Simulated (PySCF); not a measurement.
Ga(H)2(OH)(AsH3) (AsGaH6O), SMILES [AsH3].[OH][GaH2] (of its parts, which are bonded in the computed structure), neutral, multiplicity 1. Atoms are numbered in the order given.

```xyz
9

Ga    -0.9162    -0.1687     0.9274
H     -0.2976    -1.2058     1.9356
H     -2.2153    -0.3564     0.0744
O     -0.4331     1.5736     1.1168
H      0.2113     1.7174     1.8163
As     0.9055    -0.2249    -1.1091
H      2.2768     0.2584    -0.6922
H      0.6251     0.8912    -2.0876
H      1.3867    -1.2406    -2.1297
```

The structure is a stationary point at PBE0-D3(BJ)/def2-SVP. The structure was generated by enumeration; whether it is a known compound was not checked.

Calculation: PBE0/pcSseg-1 (PySCF).

GIAO shieldings, no solvent; atoms listed in one row are averaged. δ = σ(ref) − σ: ¹H against TMS (σ = 31.56 ppm); ¹⁷O against H2O (σ = 334.2 ppm); ⁷⁵As against AsH3 (σ = 1910.2 ppm), references at their B3LYP-D3(BJ)/def2-TZVP geometries, non-relativistic.

Computed chemical shifts:
| nucleus | atoms | count | δ (ppm) |
|---|---|---|---|
| ¹H | H2 | 1 | 5.37 |
| ¹H | H3 | 1 | 5.17 |
| ¹H | H7, H8, H9 | 3 | 3.65 |
| ¹H | H5 | 1 | 0.76 |
| ¹⁷O | O4 | 1 | 38.7 |
| ⁷⁵As | As6 | 1 | 105.1 |
